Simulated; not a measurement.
Program: an electronic-structure code.

The input (input.yaml):

```yaml
crystal:
  periodic: [false, false, false]
  atoms:
    - { symbol: Zn, position_ang: [0.374119, -0.126012, 0.284069] }
    - { symbol: Cl, position_ang: [1.072263, 0.348227, 2.223005] }
    - { symbol: O, position_ang: [-0.149201, -0.355945, -1.408238] }
    - { symbol: H, position_ang: [-0.258237, -1.282464, -1.661887] }
    - { symbol: P, position_ang: [-3.099255, -0.586367, 1.097238] }
    - { symbol: H, position_ang: [-2.379707, -0.433247, -0.131156] }
    - { symbol: H, position_ang: [-2.387425, -1.773406, 1.462283] }
    - { symbol: H, position_ang: [-2.204655, 0.260915, 1.824889] }
basis:
  gaussian: { orbitals: def2-SVP }
hamiltonian:
  xc: b3lyp
neb:
  order_check: false
  images: 5
  f_tol: 0.05
  max_iterations: 8
  final_atoms:
    - { symbol: Zn, position_ang: [-0.95632202, -0.76968738, -0.29356774] }
    - { symbol: Cl, position_ang: [0.58873939, 0.74563333, 2.00461071] }
    - { symbol: O, position_ang: [0.29038248, -0.93271813, -1.56538874] }
    - { symbol: H, position_ang: [1.14347439, -0.5478704, -1.32324718] }
    - { symbol: P, position_ang: [-2.72579367, -0.68108749, 1.17284891] }
    - { symbol: H, position_ang: [-3.68698164, -0.2610534, 0.20168826] }
    - { symbol: H, position_ang: [-3.05885992, -2.06730495, 1.06486288] }
    - { symbol: H, position_ang: [-0.62673701, 0.56578943, 2.4283959] }
  initial_path: idpp
  relax_end_points: true
```

Launched with:

```bash
$ dft run input.yaml --threads 2 --pin off --max-ram 3072MiB --backend cpu --events-out ev --progress --plain --runs-dir out
```

**Question.** What does the program answer?

**Answer.** The program refused the input.

```
Error: invalid value for `basis.gaussian`: such a run doesn't read neb.relax_end_points; remove what it names
```

A run of the B3LYP/def2-SVP path search behind this (8 atoms in its input) lasted 0.03 s of wall time on 2 threads of Arm Neoverse V1. The host was shared, so the time is rough. The program was a development build.
